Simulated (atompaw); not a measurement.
# Pseudopotential generation for Cl (Z = 17): PAW (atompaw), PBE, scalar-relativistic.

Input for atompaw 4.2.0.5:

```
Cl 17
GGA-PBE scalarrelativistic loggrid 1500 logderivrange -4 5 226
3 3 0 0 0 0
3 1 4
0 0 0
c
c
v
c
v
1
1.40 1.35 1.05 1.00
y
-1.5
n
y
-0.95
n
modrrkj vanderbiltortho sinc
2 0 troulliermartins
1.40
0.45
1.40
1.40
PWSCFOUT
UPFDX 0.0125d0 UPFXMIN -7.d0 UPFZMESH 17.d0
END
```

Command:

```bash
atompaw < Cl.input > Cl.log
```

Output (summary file):

```
[... start of the log left out ...]
   3  1      4.0000000E+00 -1.4277692E+00

 Total energy
   Total                    :     -921.84684307662724
   Valence                  :      -78.18730232858925

 PAW parameters:
       lmax =            1
         rc =    1.4073731453271225
        irc =          997
   rc_shape =    1.3519559918365625
    rc_vloc =    1.0538701728665527
    rc_core =    1.0042656855377681
   Vloc: Norm-conserving Troullier-Martins with l= 2;e=   0.0000E+00
   Projector type: modified RKKJ projectors + Vanderbilt ortho.
   Sinc^2 compensation charge shape zeroed at   1.3520E+00

 Number of basis functions     4
 No.   n  nodes  l      Energy         Cp coeff         Occ
  1    3    2    0   -0.2358878E+01 -0.2891577E+00  0.2000000E+01
  2  999    3    0   -0.1500000E+01  0.8932154E-01  0.0000000E+00
  3    3    1    1   -0.1427769E+01 -0.7201260E+00  0.4000000E+01
  4  999    2    1   -0.9500000E+00  0.2678563E+00  0.0000000E+00

 Eigenvalues of overlap operator (in the basis of projectors):
    1       -1.39136784E+00
    2       -1.70177255E-01
    3        6.13145070E+00
    4        6.21580941E+00

The overlap operator has at least one negative eigenvalue!
It might be not positive definite...
Program is stopping.
This probably means that your projectors are too similar
or that your PAW basis is incomplete.
Advice: try to change your input parameters (f.i. : reference energies).
```

The run stopped because the overlap operator built from these waves and projectors is not positive definite.

The run took about 0.37 s on one core of a shared server CPU.
